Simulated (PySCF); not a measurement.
All values below come from ωB97X-D3(BJ)/def2-TZVP // B3LYP-D3(BJ)/def2-TZVP in PySCF 2.14.0. All species are isolated molecules in the gas phase. Delta-SCF ions had no search for a lower state. Excitations are Tamm–Dancoff values on a coarser integration grid. The basis has no diffuse functions, so Rydberg states are missing or too high.

Reference species (SMILES): `CC(F)(F)F` (neutral, multiplicity 1).

| Property | Value |
|---|---|
| HOMO–LUMO gap | 16.73 eV |
| dipole moment | 2.34 D |
| vertical ionisation energy (Delta-SCF) | 13.76 eV |
| T1 excitation (TDA) | 11.31 eV |

Changed species: `FC(F)(F)Br` (X = bromo; the reference has X = methyl).

### Question
Predict the effect on the HOMO–LUMO gap, dipole moment, vertical ionisation energy (Delta-SCF) and T1 excitation (TDA).

### Answer
the HOMO–LUMO gap decreases by 3.83 eV, to 12.90 eV; the dipole moment falls by 1.91 D, to 0.43 D; the vertical ionisation energy (Delta-SCF) drops by 1.76 eV, to 12.00 eV; the T1 excitation (TDA) drops by 5.71 eV, to 5.60 eV.
